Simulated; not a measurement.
Co(GeMe3)(CO)4 (C7H9CoGeO4), 22 atoms. Hardware: 2 threads of AMD EPYC 7R13 on a shared host and a share (18 GiB) of an NVIDIA H100 80GB HBM3.

Correlated methods freeze 25 core orbitals; core or outer-core shells of Co, Ge are correlated, in sets that lack core-valence functions. Single mean-field runs in def2-TZVP are fitted with def2-universal-jkfit.

Task: How many basis functions does each of these runs have, and roughly what does it cost? PBE0-D4/def2-TZVP, charge -1 doublet at the geometry of the charge 0 singlet, energy; PBE with 10 % exact exchange/def2-SVP, charge 0 triplet, energy, from earlier orbitals; PBE0-D4/def2-TZVP, charge 0 singlet, energy, from earlier orbitals; r2SCAN-D4/def2-TZVP, charge -1 doublet at the geometry of the charge 0 singlet, energy, from earlier orbitals; PBE with 50 % exact exchange/def2-SVP, charge 0 singlet, energy, from earlier orbitals; CCSD(T)/def2-SVP, charge 0 singlet, energy, from earlier orbitals; PBE with 5 % exact exchange/def2-SVP, charge 0 singlet, energy, from earlier orbitals; PBE-D4/def2-TZVP, charge -1 doublet at the geometry of the charge 0 singlet, energy, from earlier orbitals; PBE with 5 % exact exchange/def2-SVP, charge 0 triplet, energy, from earlier orbitals; B2PLYP/def2-TZVP, charge 0 triplet, energy, from earlier orbitals; B2PLYP/def2-TZVP, charge 1 doublet at the geometry of the charge 0 singlet, energy, from earlier orbitals; r2SCAN-D4/def2-TZVP, charge 0 triplet, energy, from earlier orbitals.

Result: Other jobs shared the machine, so times can vary by a factor of up to 3.

| run | functions | fitting or Cholesky vectors | wall time | peak host memory (GiB) |
| --- | --- | --- | --- | --- |
| PBE0-D4/def2-TZVP, charge 0 singlet, energy, from earlier orbitals | 488 | 1525 | 1.9 s | 0.94 |
| PBE with 50 % exact exchange/def2-SVP, charge 0 singlet, energy, from earlier orbitals | 262 | 2649 | 2.3 s | 0.9 |
| PBE with 5 % exact exchange/def2-SVP, charge 0 singlet, energy, from earlier orbitals | 262 | 2649 | 2.4 s | 0.9 |
| PBE with 5 % exact exchange/def2-SVP, charge 0 triplet, energy, from earlier orbitals | 262 | 2652 | 3.7 s | 0.95 |
| PBE with 10 % exact exchange/def2-SVP, charge 0 triplet, energy, from earlier orbitals | 262 | 2652 | 4.2 s | 0.95 |
| r2SCAN-D4/def2-TZVP, charge 0 triplet, energy, from earlier orbitals | 488 | 1525 | 4.2 s | 1.2 |
| PBE-D4/def2-TZVP, charge -1 doublet at the geometry of the charge 0 singlet, energy, from earlier orbitals | 488 | 1525 | 4.5 s | 1.1 |
| B2PLYP/def2-TZVP, charge 0 triplet, energy, from earlier orbitals | 488 | 1525 | 4.5 s | 2.1 |
| r2SCAN-D4/def2-TZVP, charge -1 doublet at the geometry of the charge 0 singlet, energy, from earlier orbitals | 488 | 1525 | 6 s | 1.2 |
| PBE0-D4/def2-TZVP, charge -1 doublet at the geometry of the charge 0 singlet, energy | 488 | 1525 | 7 s | 1.1 |
| CCSD(T)/def2-SVP, charge 0 singlet, energy, from earlier orbitals | 262 | 2649 | 10 s | 1.6 |
| B2PLYP/def2-TZVP, charge 1 doublet at the geometry of the charge 0 singlet, energy, from earlier orbitals | 488 | 1525 | 17 s | 2.2 |
